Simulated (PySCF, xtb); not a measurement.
CF3O2S, SMILES O=[S](=O)C(F)(F)F (connectivity only; charge and spin as stated), charge -1, multiplicity 1.

GFN2-xTB (xtb) at its own geometry gives an orbital gap of 4.49 eV.

Geometry: B3LYP-D3(BJ)/def2-SVPD. The multiplicity is an assumed one; no other spin state was optimised. The isomer is the one that the SMILES or the coordinates give; other isomers of the formula were not compared.

Problem. What does PBE/def2-SVPD (PySCF) give? (Estimate from the structure and the level; the computed values follow.)

Solution. gap 4.03 eV (levels -0.34 and 3.69 eV).
